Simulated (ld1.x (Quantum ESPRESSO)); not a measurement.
Dy: TM pseudisation with PBE, fully relativistic reference atom.

```json
{"Element": "Dy (Z = 66)", "Generator": "ld1.x (Quantum ESPRESSO) 7.5", "Type": "norm-conserving Troullier–Martins (Kleinman–Bylander form)", "Functional": "PBE", "Relativity": "fully relativistic", "Frozen core": "[Kr] 4d10", "Valence charge": "20", "Reference configuration": "4f9 5s2 5p6 5d1 6s2 6p0", "Partial waves": "5s (bound): rc 2.25 bohr; 5p (bound): rc 1.90 bohr; 5d (bound): rc 2.90 bohr; 4f (bound): rc 1.30 bohr", "Local potential": "all-electron potential smoothed inside 2.80 bohr (lloc = -1)", "Core correction": "Bessel-smoothed model core, default radius (core density twice the valence density)"}
```

Open shells are filled in proportion to 2j + 1 (rel_dist='average').

Occupied shells without a wave of their own: 6s. They enter only through the test configuration that unscreens the potential, and ld1.x also counts them in the model core charge.

All-electron outer shells of the reference configuration (PBE, scalar-relativistic, ld1.x):

```tsv
shell	level (eV)	outermost node (bohr)	outermost maximum (bohr)
4p	-298.90	0.28	0.51
4d	-160.08	0.26	0.53
5s	-52.83	0.63	1.14
5p	-28.51	0.67	1.30
4f	-9.19	–	0.53
6s	-4.26	1.54	3.31
5d	-2.31	0.76	1.91
6p	-1.33	1.86	4.47
```

**Question.** Does this generation succeed?

**Answer.** No. ld1.x (Quantum ESPRESSO) 7.5 stopped with "run_pseudo: Errors in PS-KS equation": the pseudo-atom solver did not find the valence states with the expected number of nodes, which is the usual sign of a ghost state. Before that it printed "Warning: n=4, l=3 expected 0 nodes, found 1".

The run behind this lasted 1.2 s of wall time on one thread (processor not recorded).
